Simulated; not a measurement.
Values are calculated unless marked as measured or tabulated.
Nd3+, 57 electrons, occupied as [Xe] 4f3. Code: a radial shooting solver on a logarithmic mesh with Libxc functionals. Model: Dirac Kohn-Sham, LDA (Slater exchange, Perdew-Wang correlation), spin-unpolarised, spherical densities, finite nucleus; open shells are shared between the two j in proportion to 2j + 1; Fermi nuclear charge, rms radius 4.9123 fm.

Spin-orbit splittings of the eigenvalues, e(l+1/2) - e(l-1/2), with zeta = 2 splitting/(2l+1) and mean radii in bohr:

shell  occ.  splitting (eV)  zeta (eV)  <r> j=l-1/2  <r> j=l+1/2
2p        6           519.4      346.2      0.08425      0.09066
3p        6           103.6      69.07       0.2559       0.2684
3d       10           22.42      8.966       0.2396       0.2435
4p        6           22.74      15.16       0.6225       0.6508
4d       10           4.039      1.616       0.6979       0.7079
4f        3          0.4655     0.1330       0.9658       0.9754
5p        6           3.446      2.297        1.591        1.668

The calculation behind this took 0.18 s on one thread (processor not recorded).
